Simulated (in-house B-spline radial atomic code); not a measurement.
What moves the levels of Md ([Rn] 5f13 7s2)? Method: Dirac-Hartree-Fock, average of configuration, Fermi nucleus of rms radius 5.89206 fm. Calculated with an all-electron radial atomic-structure program (B-spline basis).

Baseline run (computed): total energy -35792.9510 hartree, 1s1/2 at -5390.085 hartree, 7s1/2 at -5.6223 eV with <r> = 4.081 bohr.

Scaling the speed of light c (a factor of 100 is close to the non-relativistic limit):

```tsv
c/c0	ΔE (hartree)	7s1/2 level (eV)	7s1/2 <r> (bohr)
0.9	-1399.3	-6.20159	3.766
0.98	-223.38	-5.70482	4.03
1.02	202.88	-5.55016	4.126
2	3030.5	-4.76354	4.744
100	3763.7	-4.60754	4.899
```

Changing the nucleus:

```csv
nucleus,ΔE (eV)
Gaussian nucleus of rms radius 5.89206 fm,-13.4
uniform spherical nucleus of rms radius 5.89206 fm,2.62
Gaussian nucleus of rms radius 0.01 fm,-1270
Fermi nucleus of rms radius 5.7742 fm,-33.6
Fermi nucleus of rms radius 6.0099 fm,33.8
```

A larger nucleus binds the electrons less, roughly as the density at the nucleus times the change of the nuclear <r²>. At equal rms radius the shape enters only through higher moments. A radius of 0.01 fm is nearly a point.

The nuclear charge is raised by 0.1. What does the Hellmann-Feynman theorem predict for the energy, and what is found?

dE/dZ ≈ -Σ<1/r>, which is -938.829 at the start and -940.643 at the end; their mean times 0.1 is -93.974 hartree, and the two runs differ by -93.941 hartree. The gap comes from the finite nucleus, inside which the potential is weaker than 1/r.

Run times: 12 timed runs behind this needed 1.1 to 4.2 s of wall time each (median 2 s), on one thread (processor not recorded).
